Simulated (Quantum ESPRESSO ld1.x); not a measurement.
Task: Species: At4+. Configuration: [Hg] 6p1. All-electron calculation, Dirac Kohn-Sham, revPBE, spin-unpolarised, spherical densities, point nucleus; open shells fill j = l - 1/2 first. Program: ld1.x of Quantum ESPRESSO 7.5.

Spin-orbit splittings of the eigenvalues, e(l+1/2) - e(l-1/2), with zeta = 2 splitting/(2l+1) and mean radii in bohr:

| shell | occ. | splitting (eV) | zeta (eV) | <r> j=l-1/2 | <r> j=l+1/2 |
|---|---|---|---|---|---|
| 2p | 6 | ? | ? | 0.05196 | 0.06126 |
| 3p | 6 | 586.3 | 390.9 | 0.1559 | 0.1728 |
| 3d | 10 | 123.2 | 49.30 | 0.1498 | 0.1548 |
| 4p | 6 | 146.4 | 97.61 | 0.3632 | 0.3982 |
| 4d | 10 | 27.30 | 10.92 | 0.4000 | 0.4109 |
| 4f | 14 | 6.496 | 1.856 | 0.4148 | 0.4207 |
| 5p | 6 | 29.85 | 19.90 | 0.8343 | 0.9191 |
| 5d | 10 | 3.985 | 1.594 | 1.090 | 1.124 |
| 6p | 1 | 4.643 | 3.095 | 2.041 | 2.237 |

Estimate the 2p splitting.

Result: 2601 eV (zeta = 1734 eV).

Run time: the calculation behind this took 1.6 s of wall time on one thread (processor not recorded).
